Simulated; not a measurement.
System: C4H10OSi, charge 0, multiplicity 1. SMILES: C([SiH2]COC)=C

Atoms: C1, C2, Si3, C4, O5, C6, H7, H8, H9, H10, H11, H12, H13, H14, H15, H16. Bonds: C1-C2, C1-H7, C1-H8, C2-Si3, C2-H9, Si3-C4, Si3-H10, Si3-H11, C4-O5, C4-H12, C4-H13, O5-C6, C6-H14, C6-H15, C6-H16.

Optimised bond lengths (Å) and angles (degrees) at several levels: HF/def2-TZVP with the program; SVWN5/def2-TZVP with the program; PBE/def2-TZVP with the program; r2SCAN/def2-TZVP with the program; B3LYP-D3(BJ)/def2-TZVP with the program; PBE0/def2-TZVP with the program; wB97X-V/def2-TZVP with the program.

| coordinate | HF/def2-TZVP | SVWN5/def2-TZVP | PBE/def2-TZVP | r2SCAN/def2-TZVP | B3LYP-D3(BJ)/def2-TZVP | PBE0/def2-TZVP | wB97X-V/def2-TZVP |
|---|---|---|---|---|---|---|---|
| C1-C2 | 1.321 | 1.331 | 1.341 | 1.334 | 1.332 | 1.331 | 1.332 |
| C1-H7 | 1.077 | 1.097 | 1.094 | 1.087 | 1.085 | 1.087 | 1.088 |
| C2-Si3 | 1.867 | 1.845 | 1.868 | 1.858 | 1.860 | 1.859 | 1.863 |
| C2-H9 | 1.079 | 1.099 | 1.097 | 1.090 | 1.088 | 1.089 | 1.090 |
| Si3-C4 | 1.894 | 1.878 | 1.904 | 1.891 | 1.893 | 1.891 | 1.891 |
| Si3-H10 | 1.480 | 1.500 | 1.499 | 1.489 | 1.485 | 1.490 | 1.489 |
| Si3-H11 | 1.478 | 1.498 | 1.498 | 1.487 | 1.483 | 1.488 | 1.486 |
| C4-O5 | 1.401 | 1.400 | 1.425 | 1.422 | 1.421 | 1.409 | 1.419 |
| C2-C1-H7 | 122.2 | 122.4 | 122.2 | 122.3 | 122.3 | 122.2 | 122.2 |
| C2-C1-H8 | 122.0 | 121.4 | 121.8 | 121.7 | 121.8 | 121.8 | 121.7 |
